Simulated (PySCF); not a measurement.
Precursor series M(amd)X3, M = Zr. Isolated molecules, 0 K electronic values unless said otherwise. One relaxed conformer stands for each flexible species; it need not be the lowest.

The HOMO from two functionals at the same geometries (BP86-D3(BJ)/def2-SVP), both in PySCF: PBE-D3(BJ)/def2-TZVP and TPSSh-D3(BJ)/def2-TZVP. 

```
species                              PBE-D3(BJ)/def2-TZVP (eV)
-----------------------------------  -------------------------
X = Cl ([Zr(formamidinato)(Cl)3])                        -6.58
X = F ([Zr(formamidinato)(F)3])                          -6.40
X = Br                                                   -6.56
X = OH                                                   -5.48
X = NH2 ([Zr(formamidinato)(NH2)3])                      -5.10
X = H ([Zr(formamidinato)(H)3])                          -5.95
```

What does TPSSh-D3(BJ)/def2-TZVP give for each?


- X = Cl ([Zr(formamidinato)(Cl)3]): -7.13
- X = F ([Zr(formamidinato)(F)3]): -6.94
- X = Br: -7.11
- X = OH: -6.01
- X = NH2 ([Zr(formamidinato)(NH2)3]): -5.65
- X = H ([Zr(formamidinato)(H)3]): -6.63
Over these rows, drawn at random from the members with no instability flagged (it was tested for open shells, ions and some series alone), PBE minus TPSSh-D3(BJ): mean +0.56 eV, from +0.53 eV to +0.68 eV.
